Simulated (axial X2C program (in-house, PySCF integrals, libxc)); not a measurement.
Outer orbitals of FrH at 2.517 Å, B97-3

All values were computed with an in-house all-electron X2C program for linear molecules (integrals from PySCF). Spin-free means the one-electron spin-free X2C Hamiltonian; two-component (2c) means X2C with spin–orbit coupling and atomic mean-field two-electron Coulomb and Gaunt terms, so the difference of the two also holds small scalar two-electron terms. Basis: Fr dyall-cv3z [16s18p12d6f1g], H dyall-v3z [6s2p1d] (cores contracted in-house); Gaussian nuclei, density fitting, unrestricted open shells. Masses: Fr 223.020 u, H 1.008 u.

The distance is close to the 2c PBE0 minimum; the highest filled and lowest empty levels are listed.

Spin-free orbitals, state M_S = 0, Λ = 0 (closed shell) (Löwdin shares):

```
symmetry  occupied  ε (eV)              atomic character
      σα       yes  -30.31                     100% Fr s
     π+α       yes  -13.38                     100% Fr p
     π-α       yes  -13.38                     100% Fr p
      σα       yes  -13.17              96% Fr p, 2% H s
      σα       yes   -4.08   63% H s, 18% Fr s, 12% Fr d
      σα        no   -0.79   66% Fr s, 26% Fr p, 4% Fr d
     π-α        no    0.07                      99% Fr p
     π+α        no    0.07                      99% Fr p
      σα        no    0.27  74% Fr p, 14% Fr s, 11% Fr d
```

One partner of each degenerate Kramers or spin pair is listed.

Spinors with spin–orbit coupling (state Ω = 0):

```
  ω  occupied  ε (eV)              atomic character     λ mixture
1/2       yes  -30.30                     100% Fr s        100% σ
1/2       yes  -16.65                      99% Fr p  69% π, 31% σ
3/2       yes  -12.05                     100% Fr p        100% π
1/2       yes  -11.93              97% Fr p, 2% H s  69% σ, 31% π
1/2       yes   -4.11   62% H s, 18% Fr s, 12% Fr d        100% σ
1/2        no   -0.83   66% Fr s, 26% Fr p, 4% Fr d   99% σ, 1% π
1/2        no    0.04             97% Fr p, 2% Fr d   99% π, 1% σ
3/2        no    0.09                      99% Fr p        100% π
1/2        no    0.26  73% Fr p, 14% Fr s, 12% Fr d        100% σ
```

One partner of each degenerate Kramers or spin pair is listed.

Mulliken charges and populations of the two-component result (they depend on the basis, above all on diffuse functions):

Fr 0.56 e (s 12.29 p 29.98 d 30.17 f 14.01), H -0.56 e (s 1.55 p 0.01).

The state is one determinant whose occupation by symmetry is held fixed; it was picked as the lowest of a PBE0 search that is not exhaustive.

Run times: 3 timed runs behind this (inputs of 2 atoms) needed 3.4 to 20 s of wall time each, on one thread of Arm Neoverse V1. The hosts were shared with other jobs.
